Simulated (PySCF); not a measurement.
## Ionisation energy of Np⁸⁸⁺ by level of theory

Np⁸⁸⁺ [He] 2s2 2p1 (2P) → Np⁸⁹⁺ [He] 2s2 (1S), as a difference of total energies. Calculation: PySCF 2.14, in an uncontracted even-tempered set (18 s from 77 bohr⁻², ratio 2.2; 13 p from 100 bohr⁻², ratio 2.2; 5 d from 360 bohr⁻², ratio 2.4; 5 f from 550 bohr⁻², ratio 2.4; 4 g from 820 bohr⁻², ratio 2.4); the spin-free X2C one-electron Hamiltonian (Gaussian nucleus). Correlated levels: nothing frozen; virtual orbitals above 40 to 60 times the deepest correlated orbital energy dropped. The calculations carry no spin-orbit coupling.

| method | ionisation energy (eV) |
| --- | --- |
| UHF | 29440.5 |
| LDA | 29425.4 |
| PBE | 29443.3 |
| PBE0 | 29442.8 |
| r2SCAN | 29448.4 |
| M06-L | 29447.7 |
| PW91 | 29445.9 |

**Question.** Estimate what MP2 (all electrons) gives.

**Answer.** 29440.8 eV, closest to UHF among the rows shown.

**Question.** Estimate what SCS-MP2 (all electrons) gives.

**Answer.** 29440.6 eV, closest to UHF among the rows shown.

A first-order spin-orbit estimate (lowest level to lowest level, LS coupling) adds 2518.9 eV.

For this ion Breit and QED terms and the two-electron picture change, all absent here, outweigh the differences among the correlated methods.

First order in ζ underestimates the shift of j = l − 1/2 levels at high Z.

For comparison: 32500 ± 300 eV (theoretical estimate listed by NIST; NIST Atomic Spectra Database, ionization energies).
